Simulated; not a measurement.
Geometry (Å), basis def2-TZVPD:
```xyz
3

Al    -0.41100    -0.59072    -0.22291
O      0.54411     0.87079     0.22899
H      0.99017     0.71301     1.06594
```

Output of a run of the program:

```
Functional definition: wB97X
integrals: 0.03 GiB planned
508 factors; their error is unknown
integrals: 0.06 GiB planned
168 factors; integrals over basis functions are off by at most 3.9e-5 eV
mean field: 0.36 GiB planned
mean field evaluation 1: about -8659.8704 eV, gradient 1.3e1 eV
mean field evaluation 2: about -8660.2462 eV, gradient 1.5e1 eV
mean field evaluation 4: about -8661.0020 eV, gradient 7.4e-1 eV
mean field evaluation 8: about -8661.0232 eV, gradient 4.3e-2 eV
mean field evaluation 16: about -8661.0329 eV, gradient 7.9e-4 eV
mean field evaluation 32: about -8661.0329 eV, gradient 1.4e-5 eV
mean field -8661.03287575 eV, -318.2870875248 hartree, gradient 2.7e-6 eV, S^2 0.758523; 3 other end points of the search recorded, 0 dependent functions left out
reference -8661.03284986 eV, -318.2870865735 hartree; 12, 11 occupied and 80, 81 virtual orbitals, 508 factors
Total energy: -8661.03284986 eV, -318.2870865735 hartree
```

Problem. Write an input that produces this run.

Solution. One answer among several that fit: 
Input:
```yaml
crystal:
  periodic: [false, false, false]
  atoms:
    - {symbol: Al, position_ang: [-0.41100354, -0.59072085, -0.22291083]}
    - {symbol: O, position_ang: [0.54410946, 0.87079456, 0.22898757]}
    - {symbol: H, position_ang: [0.99017042, 0.71301461, 1.06594015]}
basis:
  gaussian:
    orbitals: def2-TZVPD
hamiltonian:
  xc: {name: wB97X}
total_charge: -1
magnetization: {spin_polarized: true, initial_magnetization: 1}
```
